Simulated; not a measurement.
Pa, 91 electrons, occupied as [Rn] 5f2 6d1 7s1 7p1 (not the ground configuration). All-electron calculation, scalar-relativistic Kohn-Sham, PBE, spin-unpolarised, spherical densities, finite nucleus; Fermi nuclear charge, rms radius 5.6995 fm. Program: a radial shooting solver on a logarithmic mesh with Libxc functionals.

Normalised radial functions P(r) = r R(r), r in bohr:

```
   r/bohr * 6s (the largest magnitude, 0.839, reaches the edge; | marks zero)
  0.00107                             | *
 0.001757                             |  *
 0.002885                             |   *
 0.004776                             |   *
 0.007842                             |   *
  0.01288                             |*
  0.02115                          *  |
  0.03501                       *     |
  0.05749                           * |
   0.0944                             |       *
    0.155                             | *
   0.2566                 *           |
   0.4214                             |        *
    0.692                             |          *
    1.136  *                          |
    1.881      *                      |
    3.089                         *   |
    5.072                             *
    8.329                             *
    13.79                             *
```

6s: eigenvalue -46.950 eV, 5 radial nodes at r = 0.0157, 0.0644, 0.165, 0.365, 0.797 bohr, <r> = 1.51 bohr, 90 % of the charge inside 2.14 bohr.

Time and hardware: the calculation behind this took 0.14 s of wall time on one thread (processor not recorded).
